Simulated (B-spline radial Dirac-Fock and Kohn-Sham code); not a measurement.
## Scattering functions of Es⁵⁶⁺

System: einsteinium as Es⁵⁶⁺ in the configuration [Kr] 4d7.

Input file task.json (cfg lists n, l and occupation; rrms is the nuclear radius in fm):

```json
{"items": [{
  "Z": 99,
  "q": 56,
  "cfg": [[1, 0, 2], [2, 0, 2], [2, 1, 6], [3, 0, 2], [3, 1, 6], [3, 2, 10], [4, 0, 2], [4, 1, 6], [4, 2, 7]],
  "A": 252,
  "rrms": 5.8505,
  "do": ["scatter"],
  "s": [0.0, 0.05, 0.1, 0.15, 0.2, 0.25, 0.3, 0.35, 0.4, 0.45, 0.5, 0.6, 0.7, 0.8, 0.9, 1.0, 1.1, 1.2, 1.4, 1.6, 1.8, 2.0, 2.5, 3.0, 3.5, 4.0, 5.0, 6.0],
  "pz": [0, 0.1, 0.2, 0.3, 0.4, 0.5, 0.6, 0.8, 1.0, 1.2, 1.4, 1.6, 1.8, 2.0, 2.5, 3.0, 4.0, 5.0, 7.0, 10.0, 15.0, 20.0, 30.0, 40.0, 60.0, 100.0],
  "hv_scatter": [1000, 2000, 10000, 17479.3, 30000, 50000, 100000, 200000]
}]}
```

Launch: `python xray_run.py task.json out`

Method: configuration-average Dirac-Fock orbitals. Computed with a radial finite-basis atomic code. f₀ is the Fourier transform of the spherical electron density, S the Waller-Hartree incoherent function, and s = sin θ/λ.

| s (Å⁻¹) | f₀ | S |
| --- | --- | --- |
| 0 | 43.000 | 0.000 |
| 0.05 | 42.969 | 0.027 |
| 0.1 | 42.875 | 0.107 |
| 0.15 | 42.719 | 0.239 |
| 0.2 | 42.503 | 0.421 |
| 0.25 | 42.228 | 0.653 |
| 0.3 | 41.895 | 0.930 |
| 0.35 | 41.507 | 1.251 |
| 0.4 | 41.067 | 1.612 |
| 0.45 | 40.578 | 2.009 |
| 0.5 | 40.043 | 2.438 |
| 0.6 | 38.847 | 3.379 |
| 0.7 | 37.511 | 4.403 |
| 0.8 | 36.067 | 5.480 |
| 0.9 | 34.547 | 6.585 |
| 1 | 32.982 | 7.695 |
| 1.1 | 31.403 | 8.794 |
| 1.2 | 29.837 | 9.870 |
| 1.4 | 26.836 | 11.933 |
| 1.6 | 24.118 | 13.863 |
| 1.8 | 21.759 | 15.665 |
| 2 | 19.773 | 17.349 |
| 2.5 | 16.190 | 21.042 |
| 3 | 13.818 | 23.985 |
| 3.5 | 11.905 | 26.303 |
| 4 | 10.177 | 28.204 |
| 5 | 7.402 | 31.251 |
| 6 | 5.769 | 33.595 |

f₀ starts at the number of electrons, 43, and has fallen to half at s ≈ 1.83 Å⁻¹. The sum of ⟨r²⟩ over the electrons is 1.701 bohr².
